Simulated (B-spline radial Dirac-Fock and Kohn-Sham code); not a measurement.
Level of theory: Dirac-Fock (average of configuration) total-energy differences with a finite nucleus, the Breit interaction including its frequency dependence, and self-energy and vacuum-polarisation corrections; a radial B-spline solver. No correlation.

Question: Identify the element and charge state from the binding energies below (tabulated ground configuration; the least bound level is included).

```tsv
level	binding energy (eV)
L1	24209.9
L2	23395.6
M1	7939.3
M3	6677.4
M5	5935.9
N2	3386.5
N4,5	2816.3
```

Answer: U⁴⁹⁺: Z = 92 with 43 electrons, [Kr] 4d7.

Question: Identify the element and charge state from the binding energies below (tabulated ground configuration; the least bound level is included).

```
level  binding energy (eV)
    K             174097.6
   L1              41790.5
   L2              40857.5
   M1              16532.6
 M2,3              14729.8
```

Answer: Sg⁹⁰⁺: Z = 106 with 16 electrons, [Ne] 3s2 3p4. The hydrogen-like estimate √(E/Ry) = 113.1 for the K level lies 7.1 above Z (screening lowers it, relativity raises it); the outermost level, at 14729.8 eV, points to the charge.

Question: An atom or ion in its tabulated ground configuration has these computed binding energies (the last is its least bound level). Which is it?

```csv
level,binding energy (eV)
1s,19061.1
2s,2780.1
3p1/2,456.6
3p3/2,440.8
3d5/2,279.2
4s,132.6
4p3/2,100.9
```

Answer: Nb⁵⁺: Z = 41 with 36 electrons, [Ar] 3d10 4s2 4p6. The hydrogen-like estimate √(E/Ry) = 37.4 for the K level lies 3.6 below Z (screening lowers it, relativity raises it); the outermost level, at 100.9 eV, points to the charge.

Question: Identify the element and charge state from the binding energies below (tabulated ground configuration; the least bound level is included).

```
level  binding energy (eV)
    K             101393.6
   L3              17572.8
   M1               7297.0
   M3               6333.1
   M4               5845.5
   N1               3500.0
 N2,3               3222.1
```

Answer: Rn⁵³⁺: Z = 86 with 33 electrons, [Ar] 3d10 4s2 4p3. The hydrogen-like estimate √(E/Ry) = 86.3 for the K level lies 0.3 above Z (screening lowers it, relativity raises it); the outermost level, at 3222.1 eV, points to the charge.

Question: An atom or ion in its tabulated ground configuration has these computed binding energies (the last is its least bound level). Which is it?

| level | binding energy (eV) |
| --- | --- |
| L1 | 15449.1 |
| L2 | 14794.8 |
| M1 | 3807.9 |
| N1 | 948.8 |
| N5 | 483.8 |
| O3 | 165.1 |
| O4,5 | 99.64 |

Answer: Tl⁶⁺: Z = 81 with 75 electrons, [Xe] 4f14 5d7.
